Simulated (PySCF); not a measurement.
Structure problem from calculated spectra and properties.

Formula: C4H8FNSi2.

| Quantity | Value |
| --- | --- |
| 13C NMR | chemical shifts (computed TMS as zero) by class: 92.7 (1 C), 85.4 (1 C), 76.9 (1 C), 24.1 (1 C) ppm [GIAO PBE0/pcSseg-1] |
| 1H NMR | chemical shifts (computed TMS as zero) by class: 5.33 (1 H), 5.09 (1 H), 5.08 (1 H), 5.07 (1 H), 5.00 (1 H), 2.19 (1 H), 1.55 (1 H), -0.51 (1 H) ppm [GIAO PBE0/pcSseg-1] |
| Dipole | 2.31 D [CAM-B3LYP/def2-SVPD] |
| Polarisability | 99.7 au [CAM-B3LYP/def2-SVPD] |
| Triplet | lowest triplet excitation (Tamm–Dancoff): 5.44 eV [TDA CAM-B3LYP/def2-SVPD] |
| UV, first state | lowest singlet excitation: 6.25 eV (198 nm, f = 0.007) [TDDFT CAM-B3LYP/def2-SVPD] |
| NMR, other nuclei | isotropic shieldings of nuclei other than C and H, by class: 261 (1 N), 417 (1 F), 369 (1 Si), 370 (1 Si) ppm [GIAO PBE0/pcSseg-1] |
| Rotational structure | rotational constants A, B, C: 2.293, 1.204, 0.910 GHz [GFN2-xTB] |
| UV, strongest line | among the 8 lowest singlet transitions: S8 at 7.36 eV (168 nm, f = 0.025) [TDDFT CAM-B3LYP/def2-SVPD] |

The electronic properties come from PySCF, for the isolated species, density fitting. Levels stand in brackets. Isolated species at its GFN2-xTB geometry (one conformer only). Each NMR value is the plain mean over a class of atoms that symmetry, rotation or inversion makes alike.

Problem. What is the compound? Reason from the data.

Solution. Numbering: `[CH:1]#[C:2][C@@H:3]1[SiH2:4][NH:5][SiH2:6][C@@H:7]1[F:8]`. Its formula, C4H8FNSi2, gives 3 degrees of unsaturation: 1 ring and 2 π bonds in the structure found. 4 carbons fall into 4 classes; from least to most shielded: sp3 C–F carbon [C7] (92.7 ppm), alkyne carbon [C2] (85.4 ppm), terminal alkyne carbon [C1] (76.9 ppm), ring sp3 carbon bound to silicon [C3] (24.1 ppm). Hydrogen classes from least to most shielded: 1 H on an sp3 C–F carbon, C7 (5.33 ppm), 1 H on an SiH2 silicon, Si4 (5.09 ppm), 1 H on an SiH2 silicon, Si4 (5.08 ppm), 1 H on an SiH2 silicon, Si6 (5.07 ppm), 1 H on an SiH2 silicon, Si6 (5.00 ppm), 1 H on an sp3 carbon bound to silicon, C3 (2.19 ppm), 1 H on a terminal alkyne carbon, C1 (1.55 ppm), 1 H on a nitrogen bridging silicon atoms, N5 (-0.51 ppm). The other shieldings belong to: 261 ppm, nitrogen bridging silicon atoms [N5]; 417 ppm, alkyl fluorine [F8]; 369 ppm, SiH2 silicon [Si4]; 370 ppm, SiH2 silicon [Si6]. The optimised geometry has point group C1 and is an asymmetric top. Structure: `C#C[C@@H]1[SiH2]N[SiH2][C@@H]1F`. Computed isomers that give other values at the same levels: `N#C/C([SiH3])=C(/[SiH3])CF` (13C chemical shifts (computed TMS as zero) by class: 191.3 (1 C), 121.4 (1 C), 115.9 (1 C), 92.8 (1 C) ppm); `N#C/C([SiH3])=C(\[SiH3])CF` (13C chemical shifts (computed TMS as zero) by class: 177.0 (1 C), 124.9 (1 C), 123.8 (1 C), 92.9 (1 C) ppm); `C#C[Si@@H]1C[C@@H](F)[SiH2]N1` (13C chemical shifts (computed TMS as zero) by class: 102.4 (1 C), 91.2 (1 C), 90.1 (1 C), 22.0 (1 C) ppm). The assignments are read from this structure; whether some other isomer fits the data as well wasn't checked. The mirror image fits equally.

Wall-clock times with 16 atoms in the input: PBE0/pcSseg-1 NMR shielding (4 runs), 28 to 66 s each; TDDFT CAM-B3LYP/def2-SVPD, 2.3 min. They ran on one thread of various Arm Neoverse and Intel Xeon processors. The times give a sense of scale, and aren't a controlled comparison. The hosts were shared, so the times are rough.
